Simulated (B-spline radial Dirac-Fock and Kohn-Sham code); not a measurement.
## The M4-N67N67 Auger spectrum of Rn⁺

System: Rn⁺ in the configuration [Xe] 4f14 5d10 6s2 6p5.

Method: Dirac-Fock (average of configuration) total-energy differences with a finite nucleus, the Breit interaction including its frequency dependence, and self-energy and vacuum-polarisation corrections. Computed with a B-spline atomic structure program. The two-hole levels come from diagonalising the Coulomb interaction among the jj configurations; intensities are independent-particle Coulomb rates. Kinetic energies are from the vacuum level. No correlation. Open outer shells are spectators and are not coupled to the holes.

| kinetic energy (eV) | J | leading jj holes (weight) | leading LS term (weight) |
| --- | --- | --- | --- |
| 2490.6 | 0 | N6N6 (0.87) | ¹S0 (0.78) |
| 2501.3 | 2 | N6N6 (0.85) | ¹D2 (0.49) |
| 2504.7 | 1 | N6N7 (1.00) | ³P1 (1.00) |
| 2505.9 | 6 | N6N7 (0.96) | ¹I6 (0.97) |
| 2506.0 | 4 | N6N6 (0.98) | ³H4 (0.61) |
| 2507.3 | 0 | N7N7 (0.87) | ³P0 (0.78) |
| 2507.6 | 2 | N6N7 (0.76) | ³P2 (0.55) |
| 2511.7 | 3 | N6N7 (1.00) | ³F3 (1.00) |
| 2512.1 | 4 | N6N7 (0.98) | ³F4 (0.35) |
| 2513.7 | 5 | N6N7 (1.00) | ³H5 (1.00) |
| 2514.4 | 2 | N7N7 (0.89) | ¹D2 (0.49) |
| 2518.6 | 4 | N7N7 (1.00) | ³F4 (0.60) |
| 2520.0 | 6 | N7N7 (0.96) | ³H6 (0.97) |

The intensity is shared as follows: 2505.9 eV 50.7 %, 2506.0 eV 20.5 %, 2513.7 eV 11.1 %, 2512.1 eV 7.4 %, 2501.3 eV 4.0 %, 2511.7 eV 2.6 %, 2507.6 eV 1.4 %, 2490.6 eV 0.8 %, 2520.0 eV 0.7 %, 2504.7 eV 0.5 %, 2514.4 eV 0.2 %, 2518.6 eV 0.2 %, 2507.3 eV 0.0 %.

The strongest line, by its leading LS label ¹I6, lies at 2505.9 eV. The mean weight of the leading component is 0.93 in jj and 0.74 in LS coupling, so jj labels describe these levels better.
